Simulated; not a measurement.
Program: an electronic-structure code. Geometries: PBE0-D4/def2-TZVP. ΔE: electronic, gas phase. CCSD(T)/CBS adds triple-zeta CCSD(T) − MP2 to the extrapolated MP2 energy (def2 sets, frozen cores). Functionals use def2-TZVPP. B3LYP here is the variant with VWN-RPA as its local correlation; programs differ in this. HSE06 is defined as in plane-wave codes. For Ge, Li outer-core shells are correlated without core-valence functions, which leaves a few kJ/mol of doubt a bond. Scalar relativity is left out up to krypton. One conformer a species, not always the lowest.

Reaction (ligand exchange at the Si–C bond): `C[O][GeH2][CH2][Si](C)(C)C` + `[Li][OH]` → `[Li][O][Si](C)(C)C` + `C[O][GeH2][CH3]`

```json
{"level": "LDA (SPW92)", "ΔE (kJ/mol)": "-117.2", "difference from CCSD(T)/CBS": "9.6"}
{"level": "PBE-D4", "ΔE (kJ/mol)": "-115.4", "difference from CCSD(T)/CBS": "11.4"}
{"level": "revPBE-D4", "ΔE (kJ/mol)": "-113.6", "difference from CCSD(T)/CBS": "13.2"}
{"level": "r2SCAN-D4", "ΔE (kJ/mol)": "-131.0", "difference from CCSD(T)/CBS": "-4.2"}
{"level": "B97M-V", "ΔE (kJ/mol)": "-135.9", "difference from CCSD(T)/CBS": "-9.1"}
{"level": "PBE0-D4", "ΔE (kJ/mol)": "-120.2", "difference from CCSD(T)/CBS": "6.6"}
{"level": "B3LYP-D4", "ΔE (kJ/mol)": "-126.8", "difference from CCSD(T)/CBS": "0.0"}
{"level": "r2SCANh-D4", "ΔE (kJ/mol)": "-131.2", "difference from CCSD(T)/CBS": "-4.4"}
{"level": "r2SCAN0-D4", "ΔE (kJ/mol)": "-131.6", "difference from CCSD(T)/CBS": "-4.8"}
{"level": "BHLYP-D4", "ΔE (kJ/mol)": "-132.8", "difference from CCSD(T)/CBS": "-6.0"}
{"level": "CAM-B3LYP-D4", "ΔE (kJ/mol)": "-131.1", "difference from CCSD(T)/CBS": "-4.3"}
{"level": "ωB97X-V", "ΔE (kJ/mol)": "-126.7", "difference from CCSD(T)/CBS": "0.1"}
{"level": "ωB97M-V", "ΔE (kJ/mol)": "-125.5", "difference from CCSD(T)/CBS": "1.3"}
{"level": "B2PLYP", "ΔE (kJ/mol)": "-139.4", "difference from CCSD(T)/CBS": "-12.6"}
{"level": "PBE-QIDH", "ΔE (kJ/mol)": "-130.8", "difference from CCSD(T)/CBS": "-4.0"}
{"level": "PBE", "ΔE (kJ/mol)": "-127.4", "difference from CCSD(T)/CBS": "-0.6"}
{"level": "revPBE", "ΔE (kJ/mol)": "-133.5", "difference from CCSD(T)/CBS": "-6.7"}
{"level": "r2SCAN", "ΔE (kJ/mol)": "-135.5", "difference from CCSD(T)/CBS": "-8.7"}
{"level": "PBE0", "ΔE (kJ/mol)": "-131.5", "difference from CCSD(T)/CBS": "-4.7"}
{"level": "r2SCANh", "ΔE (kJ/mol)": "-136.0", "difference from CCSD(T)/CBS": "-9.2"}
{"level": "r2SCAN0", "ΔE (kJ/mol)": "-136.8", "difference from CCSD(T)/CBS": "-10.0"}
{"level": "HSE06", "ΔE (kJ/mol)": "-131.5", "difference from CCSD(T)/CBS": "-4.7"}
{"level": "BHLYP", "ΔE (kJ/mol)": "-149.4", "difference from CCSD(T)/CBS": "-22.6"}
{"level": "CAM-B3LYP", "ΔE (kJ/mol)": "-143.4", "difference from CCSD(T)/CBS": "-16.6"}
{"level": "LC-ωPBE", "ΔE (kJ/mol)": "-131.4", "difference from CCSD(T)/CBS": "-4.6"}
{"level": "RPA@PBE/def2-TZVPP", "ΔE (kJ/mol)": "-129.9", "difference from CCSD(T)/CBS": "-3.1"}
{"level": "HF/def2-SVP", "ΔE (kJ/mol)": "-162.6", "difference from CCSD(T)/CBS": "-35.8"}
{"level": "MP2/def2-SVP", "ΔE (kJ/mol)": "-132.7", "difference from CCSD(T)/CBS": "-5.9"}
{"level": "CCSD/def2-SVP", "ΔE (kJ/mol)": "-137.6", "difference from CCSD(T)/CBS": "-10.8"}
{"level": "CCSD(T)/def2-SVP", "ΔE (kJ/mol)": "-133.9", "difference from CCSD(T)/CBS": "-7.1"}
{"level": "MP2/def2-TZVPP", "ΔE (kJ/mol)": "-125.3", "difference from CCSD(T)/CBS": "1.5"}
{"level": "SCS-MP2/def2-TZVPP", "ΔE (kJ/mol)": "-133.3", "difference from CCSD(T)/CBS": "-6.5"}
{"level": "CCSD/def2-TZVPP", "ΔE (kJ/mol)": "-133.6", "difference from CCSD(T)/CBS": "-6.8"}
{"level": "CCSD(T)/def2-TZVPP", "ΔE (kJ/mol)": "-129.4", "difference from CCSD(T)/CBS": "-2.6"}
{"level": "HF/def2-QZVPP", "ΔE (kJ/mol)": "-165.7", "difference from CCSD(T)/CBS": "-38.9"}
{"level": "MP2/def2-QZVPP", "ΔE (kJ/mol)": "-124.5", "difference from CCSD(T)/CBS": "2.3"}
{"level": "SCS-MP2/def2-QZVPP", "ΔE (kJ/mol)": "-132.6", "difference from CCSD(T)/CBS": "-5.8"}
{"level": "HF/CBS(def2)", "ΔE (kJ/mol)": "-166.0", "difference from CCSD(T)/CBS": "-39.2"}
{"level": "MP2/CBS(def2)", "ΔE (kJ/mol)": "-122.7", "difference from CCSD(T)/CBS": "4.1"}
{"level": "CCSD/CBS(def2)", "ΔE (kJ/mol)": "-131.0", "difference from CCSD(T)/CBS": "-4.2"}
{"level": "CCSD(T)/CBS", "ΔE (kJ/mol)": "-126.8", "difference from CCSD(T)/CBS": "0"}
```

Largest T1 diagnostic among the species: 0.013.

From PBE to PBE0 (25 % exact exchange), in def2-TZVPP and without D4, ΔE moves by −4.1 kJ/mol. The D4 term adds +18.3 kJ/mol with B3LYP and +11.3 kJ/mol with PBE0; it sums over pairs of atoms, weighted by their polarisabilities, and B3LYP, whose exchange is more repulsive, gets the larger term.

CCSD(T)/CBS has its own doubt, a few kJ/mol and more with outer-core shells, so smaller differences from it don't rank the levels.

Wall-clock times of runs on species here (3 to 24 atoms): BHLYP-D4/def2-TZVPP single point (4 runs), 0.6 to 9.5 s each on 2 to 6 threads, plus one NVIDIA H100 GPU for 2 of the runs; CAM-B3LYP-D4/def2-TZVPP single point (4 runs), 0.8 to 8 s each on 2 to 6 threads, plus one NVIDIA H100 GPU for 2 of the runs; r2SCANh-D4/def2-TZVPP single point (4 runs), 0.71 to 10 s each on 2 to 6 threads, plus one NVIDIA H100 GPU for 2 of the runs; B97M-V/def2-TZVPP single point (4 runs), 1.6 to 10 s each on 2 to 6 threads, plus one NVIDIA H100 GPU for 2 of the runs; wB97M-V/def2-TZVPP single point (4 runs), 1.4 to 14 s each on 2 to 6 threads, plus one NVIDIA H100 GPU for 2 of the runs; PBE0-D4/def2-TZVP vibrational analysis (3 runs), 5.5 s to 3.7 min each on 2 to 4 threads, plus one NVIDIA H100 GPU for one of the runs. They ran on AMD EPYC 7R13 or Intel Xeon 6975P-C (where recorded). Some hosts and some GPUs were shared, so the times are rough. The program was a development build.
